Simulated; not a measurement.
A nudged elastic band was laid between two geometries of CH3ClOSi (7 atoms, charge 0, multiplicity 1).

Theory: UKS PBE0-D4/def2-SVP.

```
movable images  : 7
climbing image  : yes
spring          : 5.0 eV/Å²
optimiser       : quadratic models (default)
start path      : through a guess of the saddle point
force threshold : 0.05 eV/Å
iteration limit : 60
end points      : relaxed
```

Image 0:

```xyz
7
Properties=species:S:1:pos:R:3
C -0.099 0.847 -0.168
Si 0.254 -0.905 0.314
O 1.303 -1.405 1.303
Cl -1.003 -2.168 -0.696
H -0.922 0.920 -0.891
H -0.346 1.423 0.737
H 0.814 1.288 -0.599
```

Image 8:

```xyz
7
Properties=species:S:1:pos:R:3
C -0.259 0.888 -0.817
Si -0.082 -0.527 0.089
O 0.717 -0.759 1.506
Cl -0.865 -2.332 -0.417
H -0.832 0.876 -1.746
H 1.137 0.016 1.895
H 0.184 1.838 -0.509
```

(1) What changes between the two ends?

(2) What energy profile does the band end with?

(3) What is the geometry of the highest image?

## Answers

(1) Bonds broken: C1–H6. Bonds formed: O3–H6.

(2) The forces met the threshold. The highest image is number 4 of 0 to 8, 251.3 kJ/mol above the first end and 181.2 kJ/mol above the last; the last end lies 70.1 kJ/mol above the first. A structure lower than the first end lies on the path between it and the top, so the climb from that side starts below the end, which may itself be a saddle point or a shallow side well. Neighbouring images differ by up to 1.7 eV, so the band resolves the path poorly. A vibrational analysis at the climbing image gives one clearly imaginary mode, 1736i cm⁻¹: a first-order saddle point. The orbitals stay closed-shell, which can raise the energy where a bond breaks towards radicals; this wasn't checked here.

```
image  path coordinate (Å)  energy (kJ/mol)  C1–H6 (Å)  O3–H6 (Å)
    0                 0.00              0.0       1.10       3.32
    1                 0.62             -0.8       1.10       3.25
    2                 1.23             12.6       1.10       2.71
    3                 1.85             86.8       1.15       2.01
    4                 2.46            251.3       1.58       1.27
    5                 3.01            172.0       2.16       1.00
    6                 3.56            110.6       2.61       0.97
    7                 4.11             78.5       2.96       0.97
    8                 4.66             70.1       3.17       0.96
```

(3) 
```xyz
7
Properties=species:S:1:pos:R:3
C -0.106 0.923 -0.359
Si -0.025 -0.803 0.036
O 0.634 -0.672 1.479
Cl -0.671 -2.614 -0.603
H -1.017 1.382 -0.763
H 0.388 0.505 1.086
H 0.798 1.279 -0.877
```

The run took 4 min on 2 threads of Arm Neoverse V1, on a shared host, peak memory 0.24 GiB.
